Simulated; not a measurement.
One start relaxed at several levels (unnamed code in def2-TZVP with def2 ECPs; correlated levels with the program's default frozen cores; the program runs unrestricted): CdCl, multiplicity 2.

```xyz
2

Cd    -0.6952    -0.7226    -0.6907
Cl     0.6952     0.7226     0.6907
```
Charge 0, spin multiplicity 2.

CCSD(T) started from a stationary point reached with PBE0/def2-TZVP with def2 ECPs. Bonds are judged by distance (1.2 times the sum of covalent radii, 1.32 for bridging hydrogen, 1.5 where pieces are held stiffly; atoms across a flat four-ring of two O, N, S or halogen bridges, and doubly bridged s-block atoms, are not joined).

The multiplicity alone is fixed; the levels may sit in different spatial states.

```
level         first stationary point  lowering from it (kcal/mol)  final structure  point group  Cd–Cl bonds (Å)  lowest mode (cm⁻¹)  rough cost (core-s, shared machine)
------------  ----------------------  ---------------------------  ---------------  -----------  ---------------  ------------------  -----------------------------------
PBE                          minimum                          0.0       same bonds          C∞v            2.388                 287                                   20
r2SCAN                       minimum                          0.0       same bonds          C∞v            2.359                 311                                   40
B3LYP (VWN5)                 minimum                          0.0       same bonds          C∞v            2.399                 288                                   30
PBE0                         minimum                          0.0       same bonds          C∞v            2.362                 310                                   30
CCSD(T)                      minimum                          0.0       same bonds          C∞v            2.348                 322      1000 (from a pre-relaxed start)
```

No other multiplicity that converged ends lower. Spin–orbit coupling is left out, which matters for heavy atoms.
PBE, r2SCAN, B3LYP (VWN5), PBE0: At the end point <S²> = 0.75.
CCSD(T): At the end point <S²> of the reference = 0.76.
CCSD(T): Frozen orbitals beyond the core potentials: 5.
